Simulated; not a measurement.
Results at the PBE0-D4/def2-TZVP geometry: size of the dipole moment (PBE/def2-TZVPP) 2.57 D; HOMO–LUMO gap (B3LYP/def2-TZVPP) 9.18 eV; LUMO energy (ωB97M-V/def2-TZVPP) 2.04 eV.

Each molecule was computed in one conformer, which needn't be the lowest.

**Question.** Which molecule gave them?
A. `C=C[Si](O)(Cl)O[SiH3]`
B. `C[Si](O)(O)Br`
C. `CC(C)(C)C[Si](F)(F)F`
D. `C[Si](O)(Cl)Cl`

**Answer.** C. The others give `C=C[Si](O)(Cl)O[SiH3]`: 0.58, 7.07, 1.34; `C[Si](O)(O)Br`: 0.92, 8.36, 2.05; `C[Si](O)(Cl)Cl`: 1.04, 8.94, 2.13.

B3LYP here is the variant with VWN-RPA as its local correlation; programs differ in this.

Wall times of runs on species here: PBE0-D4/def2-TZVP vibrational analysis (2 runs), 87 s to 2.1 min each. They ran on 2 to 4 threads of AMD EPYC 7R13 or Arm Neoverse V1, plus one NVIDIA H100 GPU for one of the runs. Shared hosts and GPUs; development build.
